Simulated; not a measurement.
A structure relaxed at PBE-D4/def2-SVP, charge 0, singlet:

```xyz
23

Ru   -0.399    0.261   -0.285
C     1.025    0.192    1.527
C     1.838    1.334    2.060
C    -0.278   -0.206    1.963
C    -0.650   -1.414    1.258
C     0.432   -1.767    0.396
C     1.458   -0.775    0.535
H     2.489    1.770    1.279
H     2.495    0.984    2.885
H     1.192    2.138    2.461
H    -0.884    0.310    2.718
H    -1.586   -1.972    1.379
H     0.452   -2.623   -0.288
H     2.429   -0.773    0.025
C     0.228    1.823   -1.062
O     0.654    2.806   -1.522
C    -2.153    0.843   -0.437
O    -3.262    1.198   -0.489
C    -0.483   -0.561   -2.190
C    -1.540   -0.830   -2.979
H     0.522   -0.842   -2.566
H    -2.576   -0.568   -2.710
H    -1.403   -1.328   -3.957
```

(1) Give its formula, name or SMILES.

(2) Summarise the bond lengths by kind (pairs closer than 1.2 times the sum of covalent radii, bridged metal pairs left out).

Answers

(1) Ru(C5H4Me)(CO)2(vinyl) (C₁₀H₁₀O₂Ru).

(2) 8 × C–Ru 1.85 to 2.31 Å; 7 × C–C 1.35 to 1.50 Å; 2 × C–O 1.17 Å; 10 × C–H 1.10 to 1.11 Å. The metal has 8 neighbours: C 2.31 Å, C 2.30 Å, C 2.29 Å, C 2.29 Å, C 2.28 Å, C 1.85 Å, C 1.85 Å, C 2.08 Å.

In the def2 sets Ru takes a core potential; there is no spin–orbit coupling.

Run time: the PBE-D4/def2-SVP relaxation behind this (23 atoms in its input) took 1.9 min of wall time on 4 threads of Arm Neoverse V2. Command: `dft run in.yaml --threads 4 --pin off --events-out ev --progress --plain --max-ram 6963MiB`. The host was shared with other jobs. The program was a development build.
